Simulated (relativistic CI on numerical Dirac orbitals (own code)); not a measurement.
# Calculated levels, Bh100+

Calculated at this level of theory: Dirac-Coulomb-Breit CI, separate exchange-only KLI orbitals for each configuration, QED by a radiative potential, unscaled Slater integrals (own radial code, finite nucleus).

Configuration list (outside the closed core 1s2): 2s²2p³, 2s2p⁴, 2p⁵, 2s²2p²3s, 2s²2p²3p, 2s²2p²3d, 2p⁴3s, 2p⁴3p, 2s2p³3s, 2p⁴3d, 2s2p³3p, 2s²2p²4s, 2s²2p²4p, 2s2p³3d, 2s²2p²4d, 2s²2p3s², 2s²2p²4f, 2s²2p3s3p, 2s²2p3s3d, 2s²2p²5s, 2s²2p3p², 2s²2p²5p, 2s²2p²5d, 2s²2p²5f, 2s²2p²5g, 2s²2p3p3d, 2s²2p3d², 2s2p²3s², 2s2p³4s, 2s2p³4p, 2s2p²3s3p, 2s2p³4d, 2s2p³4f, 2s2p²3s3d, 2s2p²3p², 2s2p²3p3d. Levels of other configurations are missing.

The lowest level is 2s²2p³ ²P°3/2, with 50 % of that term; Hund's rules for 2s²2p³ give ⁴S° with J = 3/2, of which the calculation keeps J, while another term leads.

```tsv
No.	Configuration	Term	J	E (10³ cm⁻¹)	%	Next component (%)	jj configuration (%)
1	2s²2p³	²P°	3/2	0	50	28 ²D°	2p3/2 (100)
2	2s²2p³	⁴S°	3/2	69634	56	44 ²D°	2p1/2 2p3/2^2 (100)
3	2s²2p³	²D°	5/2	69751	100		2p1/2 2p3/2^2 (100)
4	2s²2p³	²P°	1/2	70600	100		2p1/2 2p3/2^2 (100)
5	2s2p⁴	⁴P	5/2	74710	68	32 ²D	2s 2p3/2^2 (100)
6	2s2p⁴	²S	1/2	76231	66	23 ⁴P	2s 2p3/2^2 (100)
7	2s2p⁴	²P	3/2	76255	55	34 ²D	2s 2p3/2^2 (100)
8	2s²2p³	²P°	3/2	140673	50	28 ²D°	2p3/2^3 (99)
9	2s²2p²3s	⁴P	1/2	142341	45	33 ²S	2p1/2^2 3s (100)
10	2s²2p²3p	²P°	1/2	143876	48	37 ⁴D°	2p1/2^2 3p1/2 (100)
11	2s2p⁴	⁴P	3/2	144931	87	8 ²D	2s 2p1/2 2p3/2^3 (100)
12	2s2p⁴	²D	5/2	145242	68	32 ⁴P	2s 2p1/2 2p3/2^3 (100)
13	2s2p⁴	²D	3/2	146362	58	41 ²P	2s 2p1/2 2p3/2^3 (100)
14	2s2p⁴	²P	1/2	146376	66	34 ⁴P	2s 2p1/2 2p3/2^3 (100)
15	2p⁵	²P°	3/2	151988	99		2p3/2^3 (99)
16	2s²2p²3p	²P°	3/2	164531	37	19 ⁴D°	2p1/2^2 3p3/2 (100)
17	2s²2p²3d	²D	3/2	165598	44	31 ⁴F	2p1/2^2 3d3/2 (100)
18	2s²2p²3d	²D	5/2	169965	38	17 ⁴D	2p1/2^2 3d5/2 (100)
19	2s²2p²3s	⁴P	3/2	212359	88	9 ²P	2p1/2 2p3/2 3s (100)
20	2s²2p²3s	²D	5/2	212456	66	34 ⁴P	2p1/2 2p3/2 3s (100)
21	2s²2p²3s	²P	1/2	212493	67	33 ⁴P	2p1/2 2p3/2 3s (100)
22	2s²2p²3s	²D	3/2	212576	64	35 ²P	2p1/2 2p3/2 3s (100)
23	2s²2p²4s	⁴P	1/2	213767	45	33 ²S	2p1/2^2 4s (100)
24	2s²2p²3p	⁴P°	1/2	213824	50	28 ⁴D°	2p1/2 2p3/2 3p1/2 (100)
25	2s²2p²3p	⁴D°	3/2	213848	52	24 ²D°	2p1/2 2p3/2 3p1/2 (100)
26	2s²2p²3p	²F°	5/2	213897	51	30 ²D°	2p1/2 2p3/2 3p1/2 (100)
27	2s²2p²4p	²P°	1/2	214381	48	37 ⁴D°	2p1/2^2 4p1/2 (100)
28	2s²2p²3p	²P°	3/2	214749	43	24 ²D°	2p1/2 2p3/2 3p1/2 (99)
29	2s2p⁴	⁴P	1/2	216729	43	34 ²S	2s 2p3/2^4 (100)
30	2s2p³3s	⁴P°	5/2	216926	50	23 ⁶S°	2s 2p3/2 3s (100)
31	2s2p³3s	²P°	3/2	217377	35	23 ⁴S°	2s 2p3/2 3s (99)
32	2s2p³3s	²P°	1/2	218305	44	29 ⁴D°	2s 2p3/2 3s (100)
33	2s2p³3s	²P°	3/2	218499	41	22 ⁴S°	2s 2p3/2 3s (99)
34	2s2p³3p	²D	5/2	218552	28	21 ⁴P	2s 2p3/2 3p1/2 (100)
35	2s2p³3p	⁴P	3/2	218603	30	19 ⁶P	2s 2p3/2 3p1/2 (100)
36	2s2p³3p	²P	1/2	219819	37	29 ⁴P	2s 2p3/2 3p1/2 (100)
37	2s2p³3p	²D	3/2	219821	37	20 ⁴F	2s 2p3/2 3p1/2 (100)
38	2p⁵	²P°	1/2	222270	100		2p1/2 2p3/2^4 (100)
39	2s²2p²4p	²P°	3/2	222871	37	19 ⁴D°	2p1/2^2 4p3/2 (100)
40	2s²2p²4d	²D	3/2	223271	44	31 ⁴F	2p1/2^2 4d3/2 (100)
41	2s²2p²4d	²D	5/2	225136	38	17 ⁴D	2p1/2^2 4d5/2 (100)
42	2s²2p²4f	²F°	5/2	225303	43	29 ⁴G°	2p1/2^2 4f5/2 (100)
43	2s²2p²4f	²F°	7/2	226137	39	17 ²G°	2p1/2^2 4f7/2 (100)
44	2s²2p²3p	⁴D°	5/2	234417	50	36 ⁴P°	2p1/2 2p3/2 3p3/2 (100)
45	2s²2p²3p	²P°	1/2	234451	38	29 ⁴P°	2p1/2 2p3/2 3p3/2 (100)
46	2s²2p²3p	²D°	3/2	234475	52	33 ²P°	2p1/2 2p3/2 3p3/2 (100)
47	2s²2p²3p	²F°	7/2	234479	66	34 ⁴D°	2p1/2 2p3/2 3p3/2 (100)
48	2s²2p²3p	⁴S°	3/2	234860	36	29 ²D°	2p1/2 2p3/2 3p3/2 (100)
49	2s²2p²3p	²D°	5/2	234899	68	14 ²F°	2p1/2 2p3/2 3p3/2 (100)
50	2s²2p²3p	²P°	1/2	235270	88	8 ⁴D°	2p1/2 2p3/2 3p3/2 (100)
51	2s²2p²3d	⁴F	5/2	235683	48	42 ²F	2p1/2 2p3/2 3d3/2 (100)
52	2s²2p²3d	⁴F	3/2	235715	43	26 ²P	2p1/2 2p3/2 3d3/2 (100)
53	2s²2p²3d	²G	7/2	235794	58	25 ²F	2p1/2 2p3/2 3d3/2 (100)
54	2s²2p²3d	⁴D	1/2	235840	74	16 ²P	2p1/2 2p3/2 3d3/2 (100)
55	2s²2p²3d	²D	5/2	235957	39	29 ²F	2p1/2 2p3/2 3d3/2 (100)
56	2s²2p²3d	²D	3/2	236003	48	24 ²P	2p1/2 2p3/2 3d3/2 (100)
57	2s²2p²3d	²P	1/2	236155	40	27 ⁴P	2p1/2 2p3/2 3d3/2 (100)
58	2s2p³3p	⁴D	7/2	238976	51	23 ⁶P	2s 2p3/2 3p3/2 (98)
59	2s2p³3p	²P	3/2	239159	33	28 ⁴P	2s 2p3/2 3p3/2 (99)
60	2s2p³3p	⁴P	5/2	239399	39	29 ²D	2s 2p3/2 3p3/2 (99)
61	2s2p³3p	²P	1/2	239498	42	25 ⁴P	2s 2p3/2 3p3/2 (100)
62	2s²2p²3d	⁴D	7/2	239915	47	37 ⁴F	2p1/2 2p3/2 3d5/2 (98)
63	2s²2p²3d	²G	9/2	239990	66	34 ⁴F	2p1/2 2p3/2 3d5/2 (100)
64	2s²2p²3d	²P	3/2	240086	46	21 ⁴P	2p1/2 2p3/2 3d5/2 (97)
65	2s²2p²3d	²F	5/2	240108	42	28 ²D	2p1/2 2p3/2 3d5/2 (100)
66	2s²2p²3d	⁴P	5/2	240218	30	28 ²D	2p1/2 2p3/2 3d5/2 (73)
67	2s2p³3d	⁴D°	5/2	240264	29	18 ²D°	2s 2p3/2 3d3/2 (100)
68	2s²2p²3d	²F	7/2	240310	72	15 ⁴F	2p1/2 2p3/2 3d5/2 (100)
69	2s2p³3d	²F°	7/2	240339	29	21 ⁴F°	2s 2p3/2 3d3/2 (100)
70	2s2p³3d	⁴D°	3/2	240362	30	20 ⁶D°	2s 2p3/2 3d3/2 (100)
```

Energies count from the lowest computed level; ° marks odd parity. Filled j subshells are mostly left out of the jj labels.

The mean weight of the leading LS term, summed over parents, in these 70 levels is 52 %, and that of the leading jj configuration (from the same eigenvectors) 99 %, so jj coupling describes them better and the LS labels are nominal.

At this charge energies of transitions that change n are usually good to better than 1 %, and those within a shell (Δn = 0) to a few per cent.

LS names give the leading component of a level, which can be under half, so a name can repeat, a term be missing and a line seem to break the LS rules.

The run behind this took 2.1 s of wall time on one thread (processor not recorded).
